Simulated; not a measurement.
Minus the highest occupied eigenvalue as an estimate of the ionisation energy, Ni20+ to Ni27+. The LB94 potential has the -1/r tail that LDA and GGA lack but no energy functional. All-electron calculation, Dirac Kohn-Sham, LB94 model potential, spin-unpolarised, spherical densities, finite nucleus; open shells fill j = l - 1/2 first; Fermi nuclear charge, rms radius 3.7757 fm. Program: a radial shooting solver on a logarithmic mesh with Libxc functionals.

Ni20+: configuration [He] 2s2 2p4; HOMO 2p3/2; -e(HOMO) (eV) 1743.1; <r> (bohr) 0.204; IE, NIST (eV) 1758; kind semi-emp.
Ni21+: configuration [He] 2s2 2p3; HOMO 2p3/2; -e(HOMO) (eV) 1856.3; <r> (bohr) 0.201; IE, NIST (eV) 1880; kind semi-emp.
Ni22+: configuration [He] 2s2 2p2; HOMO 2p1/2; -e(HOMO) (eV) 1993.3; <r> (bohr) 0.195; IE, NIST (eV) 2008; kind semi-emp.
Ni23+: configuration [He] 2s2 2p1; HOMO 2p1/2; -e(HOMO) (eV) 2112.2; <r> (bohr) 0.191; IE, NIST (eV) 2131; kind semi-emp.
Ni24+: configuration [He] 2s2; HOMO 2s1/2; -e(HOMO) (eV) 2286.5; <r> (bohr) 0.223; IE, NIST (eV) 2296; kind semi-emp.
Ni25+: configuration [He] 2s1; HOMO 2s1/2; -e(HOMO) (eV) 2388.7; <r> (bohr) 0.221; IE, NIST (eV) 2399.3; kind theory
Ni26+: configuration [He]; HOMO 1s1/2; -e(HOMO) (eV) 10239.5; <r> (bohr) 0.0536; IE, NIST (eV) 10288.9; kind theory
Ni27+: configuration 1s1; HOMO 1s1/2; -e(HOMO) (eV) 10659.1; <r> (bohr) 0.0530; IE, NIST (eV) 10775.4; kind theory

Reference values: NIST Atomic Spectra Database (exp. = measured, semi-emp. = semi-empirical, theory = theoretical value adopted there). Spin polarisation and multiplet splitting are left out.

Beside tabulated values, note that spin-unpolarised runs miss the spin-polarisation part of the exchange energy of open shells.

Timing: 8 timed runs behind this took 0.03 to 0.06 s of wall time each (median 0.04 s), on one thread (processor not recorded).
